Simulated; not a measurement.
Gas-phase electronic energies from the program, PBE0-D4/def2-TZVP geometries. CCSD(T)/CBS is the MP2 limit (def2-TZVPP, def2-QZVPP) plus CCSD(T) − MP2 in def2-TZVPP, frozen cores. This one scheme is used for every species. DFT in def2-TZVPP. B3LYP here is the variant with VWN-RPA as its local correlation; programs differ in this. One conformer a species, not always the lowest.

Reaction (formal exchange of groups at a C–B bond): `COCBCl` + `BC` → `CBCOC` + `BCl`

`COCBCl`:

```xyz
11

C     0.947   -1.233   -0.354
O     0.255   -0.821    0.790
C    -0.095    0.543    0.738
B    -1.262    0.903   -0.236
Cl   -1.759    2.572   -0.367
H     1.896   -0.689   -0.466
H     0.355   -1.082   -1.269
H     1.159   -2.297   -0.247
H     0.789    1.175    0.541
H    -0.420    0.827    1.749
H    -1.866    0.101   -0.878
```

`BC`:

Cartesian coordinates in Å:
```
B -0.431 -0.746 -0.176
C 0.329 0.547 0.210
H 0.162 -1.733 -0.507
H -1.629 -0.767 -0.217
H 1.339 0.395 0.596
H 0.453 1.068 -0.756
H -0.223 1.237 0.850
```

`CBCOC`:

Cartesian coordinates in Å:
```
C -1.807 0.010 1.307
B -0.385 -0.608 1.298
C 0.648 -0.380 0.155
O 0.174 0.411 -0.906
C 1.125 0.587 -1.916
H -1.717 0.937 1.896
H -2.551 -0.596 1.827
H -2.167 0.304 0.321
H 0.005 -1.272 2.222
H 1.566 0.058 0.595
H 0.977 -1.374 -0.209
H 0.675 1.206 -2.693
H 1.428 -0.374 -2.358
H 2.028 1.089 -1.539
```

`BCl`:

```xyz
4

B    -0.045   -0.009   -0.146
Cl    0.461    0.092    1.509
H    -1.006   -0.663   -0.400
H     0.589    0.580   -0.963
```

```
             level  ΔE (kJ/mol)  difference from CCSD(T)/CBS
            PBE-D4        -11.0                         -0.6
         r2SCAN-D4        -10.3                          0.1
          B3LYP-D4        -10.9                         -0.5
           ωB97X-V         -9.7                          0.7
           ωB97M-V        -10.0                          0.4
            r2SCAN        -10.1                          0.3
              PBE0        -10.5                         -0.1
     HF/def2-TZVPP         -9.3                          1.1
    MP2/def2-TZVPP        -10.3                          0.1
   CCSD/def2-TZVPP        -10.3                          0.1
CCSD(T)/def2-TZVPP        -10.3                          0.1
     HF/def2-QZVPP         -9.5                          0.9
    MP2/def2-QZVPP        -10.4                          0.0
SCS-MP2/def2-QZVPP        -10.1                          0.3
      HF/CBS(def2)         -9.6                          0.8
    CCSD/CBS(def2)        -10.4                          0.0
       CCSD(T)/CBS        -10.4                            0
```

Largest T1 diagnostic among the species: 0.012.

CCSD(T)/CBS has its own doubt, a few kJ/mol and more with outer-core shells, so smaller differences from it don't rank the levels.

Wall-clock times of runs on species here (4 to 14 atoms): PBE-D4/def2-TZVPP single point (4 runs), 0.6 to 2.2 s each on 2 to 4 threads; r2SCAN-D4/def2-TZVPP single point (4 runs), 1.1 to 4 s each on 2 to 4 threads; B97M-V/def2-TZVPP single point (3 runs), 1.7 to 4.7 s each on 2 to 4 threads; CCSD(T)/def2-QZVPP single point (2 runs), 6.5 s each on 2 threads, plus one NVIDIA H100 GPU for one of the runs; MP2/def2-QZVPP single point (2 runs), 16 to 22 s each on 4 threads; CCSD(T)/def2-TZVPP single point (4 runs), 1.1 s to 3.1 min each on 2 to 4 threads. They ran on Arm Neoverse V2 or Intel Xeon Platinum 8488C (where recorded). Some hosts and some GPUs were shared with other jobs. The program was a development build.
